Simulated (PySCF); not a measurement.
C6H12 (SMILES C=CCC(C)C), singlet, at a GFN2-xTB geometry. Base run: PySCF with DF-PBE0/def2-SV(P).

Here is a job for PySCF.
```python
from pyscf import gto, scf, dft

mol = gto.Mole()
mol.atom = '''
    C     2.581815   -0.222473   -0.357089
    C     1.591392    0.170252    0.421472
    C     0.322081    0.792887   -0.062803
    C    -0.916184   -0.002295    0.377497
    C    -2.190335    0.749133    0.000700
    C    -0.910089   -1.391834   -0.253554
    H     2.536746   -0.113599   -1.428650
    H     3.481163   -0.664372    0.037734
    H     1.662487    0.047425    1.495317
    H     0.250192    1.805111    0.347322
    H     0.337175    0.868984   -1.151889
    H    -0.885477   -0.113350    1.467611
    H    -2.242744    0.889209   -1.077146
    H    -2.217437    1.727656    0.475523
    H    -3.069206    0.191134    0.316184
    H    -0.001883   -1.927819    0.012307
    H    -1.766423   -1.970260    0.086287
    H    -0.956676   -1.314140   -1.337936
'''
mol.basis = 'def2-sv(p)'
mol.charge = 0
mol.spin = 0
mol.verbose = 4
mol.max_memory = 1800
mol.build()

mf = dft.RKS(mol)
mf.xc = 'pbe0'
mf = mf.density_fit(auxbasis='def2-universal-jkfit')
mf.kernel()
```

All variants below ran on the same shared machine, one core each. Differences are taken from the largest basis of the def2 family in the series, which isn't the basis-set limit (def2-TZVPP: -235.634782 Eh). The cheapest run took roughly 11 core-seconds.

```
setting     basis functions  cost, times the cheapest (rough)  difference in total energy (mEh)
----------  ---------------  --------------------------------  --------------------------------
def2-SV(P)              108                                 1                            283.93
def2-SVP                144                                 1                            254.77
def2-TZVP               258                                 3                              3.91
def2-TZVPP              354                                 4                         reference
```

Times come from a shared machine, hold the start-up and are rough. Total energies converge more slowly with the basis than energy differences do.
